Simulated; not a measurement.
Results of a calculation; reference values are marked as such.
Ionisation ladder of neptunium, from Np66+ to Np87+. Each ion is in the ground configuration listed by NIST, and IE = E(next ion) - E(this ion). Level of theory: scalar-relativistic Kohn-Sham, PBE, spin-unpolarised, spherical densities, point nucleus (a radial shooting solver on a logarithmic mesh with Libxc functionals).

[
 {"species": "Np66+", "configuration": "[Ar] 3d9", "E (hartree)": "-24686.1688", "IE, Delta-SCF (eV)": "7870.5", "<r> HOMO (bohr)": "0.131", "IE, NIST (eV)": "7770", "kind": "theory", "error (eV)": "+100.5"},
 {"species": "Np67+", "configuration": "[Ar] 3d8", "E (hartree)": "-24396.9332", "IE, Delta-SCF (eV)": "8047.8", "<r> HOMO (bohr)": "0.130", "IE, NIST (eV)": "7950", "kind": "theory", "error (eV)": "+97.8"},
 {"species": "Np68+", "configuration": "[Ar] 3d7", "E (hartree)": "-24101.1832", "IE, Delta-SCF (eV)": "8226.5", "<r> HOMO (bohr)": "0.130", "IE, NIST (eV)": "8130", "kind": "theory", "error (eV)": "+96.5"},
 {"species": "Np69+", "configuration": "[Ar] 3d6", "E (hartree)": "-23798.8657", "IE, Delta-SCF (eV)": "8406.6", "<r> HOMO (bohr)": "0.129", "IE, NIST (eV)": "8310", "kind": "theory", "error (eV)": "+96.6"},
 {"species": "Np70+", "configuration": "[Ar] 3d5", "E (hartree)": "-23489.9286", "IE, Delta-SCF (eV)": "8588.1", "<r> HOMO (bohr)": "0.128", "IE, NIST (eV)": "8480", "kind": "theory", "error (eV)": "+108.1"},
 {"species": "Np71+", "configuration": "[Ar] 3d4", "E (hartree)": "-23174.3207", "IE, Delta-SCF (eV)": "8771.0", "<r> HOMO (bohr)": "0.127", "IE, NIST (eV)": "8890", "kind": "theory", "error (eV)": "-119.0"},
 {"species": "Np72+", "configuration": "[Ar] 3d3", "E (hartree)": "-22851.9919", "IE, Delta-SCF (eV)": "8955.2", "<r> HOMO (bohr)": "0.127", "IE, NIST (eV)": "9070", "kind": "theory", "error (eV)": "-114.8"},
 {"species": "Np73+", "configuration": "[Ar] 3d2", "E (hartree)": "-22522.8938", "IE, Delta-SCF (eV)": "9140.7", "<r> HOMO (bohr)": "0.126", "IE, NIST (eV)": "9270", "kind": "theory", "error (eV)": "-129.3"},
 {"species": "Np74+", "configuration": "[Ar] 3d1", "E (hartree)": "-22186.9796", "IE, Delta-SCF (eV)": "9327.4", "<r> HOMO (bohr)": "0.125", "IE, NIST (eV)": "9450", "kind": "theory", "error (eV)": "-122.6"},
 {"species": "Np75+", "configuration": "[Ar]", "E (hartree)": "-21844.2045", "IE, Delta-SCF (eV)": "10264.8", "<r> HOMO (bohr)": "0.139", "IE, NIST (eV)": "9970", "kind": "theory", "error (eV)": "+294.8"},
 {"species": "Np76+", "configuration": "[Ne] 3s2 3p5", "E (hartree)": "-21466.9815", "IE, Delta-SCF (eV)": "10432.9", "<r> HOMO (bohr)": "0.139", "IE, NIST (eV)": "10130", "kind": "theory", "error (eV)": "+302.9"},
 {"species": "Np77+", "configuration": "[Ne] 3s2 3p4", "E (hartree)": "-21083.5810", "IE, Delta-SCF (eV)": "10601.3", "<r> HOMO (bohr)": "0.138", "IE, NIST (eV)": "10300", "kind": "theory", "error (eV)": "+301.3"},
 {"species": "Np78+", "configuration": "[Ne] 3s2 3p3", "E (hartree)": "-20693.9899", "IE, Delta-SCF (eV)": "10770.0", "<r> HOMO (bohr)": "0.138", "IE, NIST (eV)": "10470", "kind": "theory", "error (eV)": "+300.0"},
 {"species": "Np79+", "configuration": "[Ne] 3s2 3p2", "E (hartree)": "-20298.2014", "IE, Delta-SCF (eV)": "10938.5", "<r> HOMO (bohr)": "0.137", "IE, NIST (eV)": "11730", "kind": "theory", "error (eV)": "-791.5"},
 {"species": "Np80+", "configuration": "[Ne] 3s2 3p1", "E (hartree)": "-19896.2187", "IE, Delta-SCF (eV)": "11106.6", "<r> HOMO (bohr)": "0.137", "IE, NIST (eV)": "11930", "kind": "theory", "error (eV)": "-823.4"},
 {"species": "Np81+", "configuration": "[Ne] 3s2", "E (hartree)": "-19488.0585", "IE, Delta-SCF (eV)": "12382.6", "<r> HOMO (bohr)": "0.135", "IE, NIST (eV)": "12320", "kind": "theory", "error (eV)": "+62.6"},
 {"species": "Np82+", "configuration": "[Ne] 3s1", "E (hartree)": "-19033.0048", "IE, Delta-SCF (eV)": "12550.9", "<r> HOMO (bohr)": "0.135", "IE, NIST (eV)": "12500", "kind": "theory", "error (eV)": "+50.9"},
 {"species": "Np83+", "configuration": "[Ne]", "E (hartree)": "-18571.7661", "IE, Delta-SCF (eV)": "26961", "<r> HOMO (bohr)": "0.0517", "IE, NIST (eV)": "25870", "kind": "theory", "error (eV)": "+1091.4"},
 {"species": "Np84+", "configuration": "[He] 2s2 2p5", "E (hartree)": "-17580.9524", "IE, Delta-SCF (eV)": "27420", "<r> HOMO (bohr)": "0.0515", "IE, NIST (eV)": "26300", "kind": "theory", "error (eV)": "+1119.7"},
 {"species": "Np85+", "configuration": "[He] 2s2 2p4", "E (hartree)": "-16573.2972", "IE, Delta-SCF (eV)": "27880", "<r> HOMO (bohr)": "0.0512", "IE, NIST (eV)": "26770", "kind": "theory", "error (eV)": "+1109.6"},
 {"species": "Np86+", "configuration": "[He] 2s2 2p3", "E (hartree)": "-15548.7395", "IE, Delta-SCF (eV)": "28341", "<r> HOMO (bohr)": "0.0510", "IE, NIST (eV)": "27210", "kind": "theory", "error (eV)": "+1130.7"},
 {"species": "Np87+", "configuration": "[He] 2s2 2p2", "E (hartree)": "-14507.2382", "IE, Delta-SCF (eV)": "28802", "<r> HOMO (bohr)": "0.0507", "IE, NIST (eV)": "31910", "kind": "theory", "error (eV)": "-3108.0"}
]

Reference values: NIST Atomic Spectra Database (exp. = measured, semi-emp. = semi-empirical, theory = theoretical value adopted there). The ionisation energy per charge of the ion left behind rises most, in proportion, at Np83+ ([Ne]), from 151.22 to 320.97 eV. Spin polarisation and multiplet splitting are left out, so open shells lie too high by an amount that depends on their filling. Spin-orbit splitting is averaged out at the scalar-relativistic level.

Beside tabulated values, note that spin-unpolarised runs miss the spin-polarisation part of the exchange energy of open shells, and scalar-relativistic runs lack spin-orbit coupling.

Cost: 23 timed runs behind this needed 0.04 to 0.08 s of wall time each (median 0.06 s), on one thread (processor not recorded).
